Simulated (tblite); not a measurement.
Compound: C4H5ClSi.
Atom-mapped SMILES: `[Cl:1][C:2]1=[CH:3][CH:4]=[CH:5][SiH2:6]1` (hydrogens: H7 on C3; H8 on C4; H9 on C5; H10, H11 on Si6)

Computed with GFN2-xTB (tblite), gas phase: L-BFGS steps from a force-field or distance-geometry start until the largest atomic force falls under 0.01 eV/Å.

Step 3: E = -471.5460 eV
```
atom  x, y, z in Å  |  force x, y, z in eV/Å
Cl1    -2.6060   -1.2726   -0.6556    0.078   0.013   0.014
C2     -1.0713   -0.5924   -0.2760    0.090  -0.080   0.044
C3      0.0137   -1.3422   -0.0153   -0.145   0.262  -0.039
C4      1.2218   -0.5840    0.2894   -0.062  -0.035   0.005
C5      1.0974    0.7495    0.2782    0.050   0.107  -0.009
Si6    -0.6576    1.2650   -0.1480    0.045  -0.127  -0.026
H7      0.0153   -2.4195   -0.0260    0.063  -0.056   0.013
H8      2.1413   -1.1160    0.5113   -0.137   0.078  -0.043
H9      1.8963    1.4403    0.4781    0.216  -0.151   0.061
H10    -1.3178    1.9243    0.9760   -0.090  -0.002  -0.076
H11    -0.7276    1.9504   -1.4380   -0.108  -0.010   0.055
```

Step 4: E = -471.5515 eV
```
atom  x, y, z in Å  |  force x, y, z in eV/Å
Cl1    -2.6041   -1.2729   -0.6553    0.075   0.017   0.014
C2     -1.0701   -0.5919   -0.2745    0.025  -0.067   0.018
C3      0.0151   -1.3399   -0.0163   -0.190   0.169  -0.022
C4      1.2172   -0.5784    0.2908    0.014  -0.168  -0.019
C5      1.0968    0.7537    0.2763    0.134   0.136   0.033
Si6    -0.6558    1.2646   -0.1476    0.024  -0.157  -0.038
H7      0.0172   -2.4189   -0.0253    0.072  -0.001   0.010
H8      2.1344   -1.1140    0.5088   -0.086   0.081  -0.017
H9      1.9056    1.4314    0.4808    0.178  -0.100   0.048
H10    -1.3189    1.9213    0.9677   -0.141   0.050   0.029
H11    -0.7320    1.9477   -1.4314   -0.107   0.040  -0.056
```

Step 5: E = -471.5560 eV
```
atom  x, y, z in Å  |  force x, y, z in eV/Å
Cl1    -2.6011   -1.2728   -0.6548    0.023   0.003   0.002
C2     -1.0704   -0.5914   -0.2733   -0.004  -0.056   0.000
C3      0.0148   -1.3374   -0.0172   -0.165   0.073   0.003
C4      1.2132   -0.5756    0.2916    0.006  -0.036  -0.048
C5      1.0990    0.7593    0.2754    0.133  -0.068   0.046
Si6    -0.6539    1.2615   -0.1478    0.005  -0.075  -0.016
H7      0.0201   -2.4175   -0.0245    0.064   0.031   0.005
H8      2.1270   -1.1110    0.5063    0.022   0.027   0.018
H9      1.9171    1.4219    0.4840    0.171  -0.023   0.044
H10    -1.3225    1.9197    0.9609   -0.152   0.061   0.070
H11    -0.7379    1.9461   -1.4266   -0.102   0.062  -0.122
```

Step 6: E = -471.5595 eV
```
atom  x, y, z in Å  |  force x, y, z in eV/Å
Cl1    -2.5984   -1.2727   -0.6545   -0.047  -0.017  -0.014
C2     -1.0713   -0.5916   -0.2725   -0.085   0.022  -0.025
C3      0.0121   -1.3345   -0.0176   -0.018  -0.083   0.038
C4      1.2096   -0.5732    0.2911    0.048  -0.069  -0.045
C5      1.1032    0.7614    0.2755    0.097  -0.031   0.044
Si6    -0.6522    1.2580   -0.1482   -0.005   0.057   0.012
H7      0.0237   -2.4157   -0.0238    0.044   0.063   0.001
H8      2.1218   -1.1083    0.5048    0.071  -0.017   0.033
H9      1.9297    1.4139    0.4875    0.110  -0.011   0.026
H10    -1.3283    1.9194    0.9568   -0.125   0.037   0.050
H11    -0.7447    1.9460   -1.4252   -0.091   0.049  -0.119
```

Problem. Estimate the geometry and energy of step 7. (The exact step hangs on the optimiser's Hessian estimate; all steps are aligned on step 6, rigid shifts and turns removed.)

Solution. E = -471.5620 eV, largest force 0.149 eV/Å
```
atom  x, y, z in Å  |  force x, y, z in eV/Å
Cl1    -2.5975   -1.2730   -0.6545   -0.095  -0.031  -0.025
C2     -1.0735   -0.5915   -0.2725   -0.044   0.038  -0.016
C3      0.0099   -1.3335   -0.0171    0.041  -0.075   0.038
C4      1.2084   -0.5738    0.2900    0.037   0.033  -0.032
C5      1.1079    0.7626    0.2764    0.024  -0.093   0.024
Si6    -0.6512    1.2565   -0.1483    0.007   0.147   0.026
H7      0.0269   -2.4137   -0.0233    0.021   0.027  -0.001
H8      2.1198   -1.1068    0.5045    0.105  -0.062   0.037
H9      1.9400    1.4086    0.4903    0.069  -0.009   0.014
H10    -1.3346    1.9201    0.9553   -0.088   0.006   0.009
H11    -0.7508    1.9470   -1.4267   -0.077   0.020  -0.073
```

The energy changes by -0.0024 eV. The first-order estimate −F·Δx gives -0.0034 eV and the mean of the old and new forces, exact on a quadratic surface, -0.0024 eV. The step makes an angle of 54° with the force vector and moves no atom by more than 0.012 Å.

The cost below is that of the whole relaxation. Time: 0.37 s wall. Hardware: one thread of an Intel Xeon at 2.50 GHz, on a shared host.
